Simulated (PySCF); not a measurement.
Isolated molecule, averaged over atoms made equivalent by symmetry, fast rotation or ring inversion, no relativistic terms, one conformer. Shieldings: GIAO PBE0/pcSseg-1; geometry from GFN2-xTB; PySCF 2.14.

References, each an isolated molecule treated in the same way: 1H (31.72 ppm) and 13C (186.93 ppm) against TMS. Shifts are as computed. Against solution values, carbons near 30 ppm lie about +3 ppm off and those near 130 ppm about +5 ppm; carbons on Cl a further +6 ppm. Of 1211 compounds with measured shifts, 218 miss one by over three times the rms of a fit or turn the order of signals round; such compounds aren't used in these exercises. Carbons bonded to Cl come out too deshielded. OH and NH positions are gas-phase values without hydrogen bonding to other molecules.

**Question.** Order these molecules by the shift of their most deshielded carbon, lowest δ first.
A. Cc1c[nH]c2ccccc12
B. C=C=CCc1ccncc1
C. C=N[SiH2][Si@@H](OC)O[SiH3]
D. CC#Cc1ccccc1N

**Answer.** A (140.2 ppm, ring-fusion aromatic carbon), D (154.2 ppm, aromatic carbon bearing nitrogen), C (172.2 ppm, C=N carbon), B (220.1 ppm, central carbon of an allene).

**Question.** Order these molecules by the shift of their most deshielded carbon-bound hydrogen, lowest δ first.
A. ClC1=CC=C(C(Cl)(Cl)Cl)[SiH2]1
B. CC#Cc1ccccc1N
C. C=C(C)[SiH2][Si@H]([SiH3])Cl
D. C=C=CCc1ccncc1
E. Cn1ccc2ccccc21

**Answer.** C (5.95 ppm, hydrogen on a terminal =CH2 carbon), A (7.16 ppm, hydrogen on an alkene CH), B (7.57 ppm, hydrogen on an aromatic CH), E (7.99 ppm, hydrogen on an aromatic CH), D (8.92 ppm, hydrogen on an aromatic CH next to a ring nitrogen).

**Question.** How many 13C and 1H signals does each give (equivalence by symmetry and fast rotation, but not about amide C–N or C=N bonds)? `C=C=CCc1ccncc1`, `ClC1=CC=C(C(Cl)(Cl)Cl)[SiH2]1`, `CC#Cc1ccccc1N`, `Cc1c[nH]c2ccccc12`, `C=N[SiH2][Si@@H](OC)O[SiH3]`, `C=C(C)[SiH2][Si@H]([SiH3])Cl`, `Cn1ccc2ccccc21`, `[SiH3]/C=C(\Cl)[SiH2]C[SiH3]`

**Answer.** C=C=CCc1ccncc1: 7 C, 5 H; ClC1=CC=C(C(Cl)(Cl)Cl)[SiH2]1: 5 C, 3 H; CC#Cc1ccccc1N: 9 C, 6 H; Cc1c[nH]c2ccccc12: 9 C, 7 H; C=N[SiH2][Si@@H](OC)O[SiH3]: 2 C, 7 H; C=C(C)[SiH2][Si@H]([SiH3])Cl: 3 C, 7 H; Cn1ccc2ccccc21: 9 C, 7 H; [SiH3]/C=C(\Cl)[SiH2]C[SiH3]: 3 C, 5 H.

Time and hardware: 8 timed runs behind this (PBE0/pcSseg-1 NMR shielding; inputs of 14 to 19 atoms) took 28 to 85 s of wall time each (median 53 s), on one thread of various Arm Neoverse processors (where recorded). Some hosts were shared with other jobs, which can slow a run.
